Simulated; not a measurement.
Calculated with an electronic-structure code (gas phase, PBE0-D4/def2-TZVP geometries, no zero-point term in ΔE). CCSD(T)/CBS adds triple-zeta CCSD(T) − MP2 to the extrapolated MP2 energy (def2 sets, frozen cores). This one scheme is used for every species. DFT in def2-TZVPP. For Ga outer-core shells are correlated without core-valence functions, which leaves a few kJ/mol of doubt a bond. Scalar relativity is left out up to krypton. Each species was taken in one conformer, which may not be the lowest.

Consider the ligand exchange at a Ga–C bond: `C#[C][GaH][SH]` + H–F → `[F][GaH][SH]` + acetylene.

| level | ΔE (kJ/mol) | difference from CCSD(T)/CBS |
| --- | --- | --- |
| B97M-V | -61.2 | -16.7 |
| r2SCANh-D4 | -55.5 | -11.0 |
| BHLYP-D4 | -56.0 | -11.5 |
| ωB97M-V | -55.8 | -11.3 |
| revPBE | -56.6 | -12.1 |
| r2SCANh | -56.8 | -12.3 |
| r2SCAN0 | -54.3 | -9.8 |
| RPA@PBE/def2-TZVPP | -44.9 | -0.4 |
| CCSD/def2-TZVPP | -48.4 | -3.9 |
| HF/def2-QZVPP | -66.2 | -21.7 |
| CCSD(T)/CBS | -44.5 | 0 |

Largest T1 diagnostic among the species: 0.014.

From PBE to PBE0 (25 % exact exchange), in def2-TZVPP and without D4, ΔE moves by +4.2 kJ/mol. In def2-TZVPP, CCSD(T) changes the Hartree–Fock value by +18.3 kJ/mol (the triples alone add +2.5 kJ/mol) and MP2 changes it by +22.0 kJ/mol.

CCSD(T)/CBS has its own doubt, a few kJ/mol and more with outer-core shells, so smaller differences from it don't rank the levels.

Wall times of runs on species here (2 to 7 atoms): PBE0-D4/def2-TZVPP single point (4 runs), 0.15 to 3.5 s each; B97M-V/def2-TZVPP single point (4 runs), 0.45 to 13 s each; PBE0-D4/def2-TZVP relaxation (4 runs), 0.76 to 31 s each; PBE0-D4/def2-TZVP vibrational analysis (4 runs), 1.2 s to 2.4 min each. They ran on 2 threads of Arm Neoverse V1 (where recorded). Some hosts were shared with other jobs. The program was a development build.
